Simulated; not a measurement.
Reaction (formal exchange of groups at the Si–C bond): `CC(F)[SiH2]F` + `NC[TeH]` → `NC([TeH])[SiH2]F` + `CCF`

Isolated molecules relaxed with PBE0-D4/def2-TZVP; ΔE leaves out vibrations. CCSD(T)/CBS is the MP2 limit (def2-TZVPP, def2-QZVPP) plus CCSD(T) − MP2 in def2-TZVPP, frozen cores. DFT in def2-TZVPP. B3LYP here is the variant with VWN-RPA as its local correlation; programs differ in this. def2 core potentials past Kr. For Te outer-core shells are correlated without core-valence functions, which leaves a few kJ/mol of doubt a bond. One conformer a species, not always the lowest.

| level | ΔE (kJ/mol) | difference from CCSD(T)/CBS |
| --- | --- | --- |
| PBE-D4 | -45.9 | -7.4 |
| r2SCAN-D4 | -43.9 | -5.4 |
| PBE0-D4 | -42.2 | -3.7 |
| B3LYP-D4 | -39.6 | -1.1 |
| ωB97X-V | -31.0 | 7.5 |
| ωB97M-V | -34.4 | 4.1 |
| B2PLYP | -36.9 | 1.6 |
| PBE | -42.6 | -4.1 |
| r2SCAN | -43.2 | -4.7 |
| PBE0 | -39.3 | -0.8 |
| B3LYP | -34.1 | 4.4 |
| HF/def2-TZVPP | -22.7 | 15.8 |
| MP2/def2-TZVPP | -43.0 | -4.5 |
| SCS-MP2/def2-TZVPP | -37.3 | 1.2 |
| CCSD/def2-TZVPP | -33.1 | 5.4 |
| CCSD(T)/def2-TZVPP | -37.2 | 1.3 |
| HF/def2-QZVPP | -22.4 | 16.1 |
| MP2/def2-QZVPP | -43.7 | -5.2 |
| SCS-MP2/def2-QZVPP | -37.9 | 0.6 |
| HF/CBS(def2) | -22.4 | 16.1 |
| MP2/CBS(def2) | -44.4 | -5.9 |
| CCSD/CBS(def2) | -34.4 | 4.1 |
| CCSD(T)/CBS | -38.5 | 0 |

Largest T1 diagnostic among the species: 0.012.

From PBE to PBE0 (25 % exact exchange), in def2-TZVPP and without D4, ΔE moves by +3.4 kJ/mol. The D4 term adds −5.4 kJ/mol with B3LYP and −3.0 kJ/mol with PBE0; it sums over pairs of atoms, weighted by their polarisabilities, and B3LYP, whose exchange is more repulsive, gets the larger term.

CCSD(T)/CBS has its own doubt, a few kJ/mol and more with outer-core shells, so smaller differences from it don't rank the levels.

Wall-clock times of runs on species here (8 to 11 atoms): PBE-D4/def2-TZVPP single point (4 runs), 1.6 to 5.5 s each on 2 to 4 threads; r2SCAN-D4/def2-TZVPP single point (4 runs), 3 to 9.1 s each on 2 to 4 threads; MP2/def2-QZVPP single point (4 runs), 10 to 29 s each on 2 to 4 threads, plus one NVIDIA H100 GPU for one of the runs; PBE0-D4/def2-TZVP vibrational analysis (2 runs), 30 to 93 s each on 2 threads. They ran on various AMD EPYC and Arm Neoverse processors (where recorded). Some hosts and some GPUs were shared, and the program was a development build.
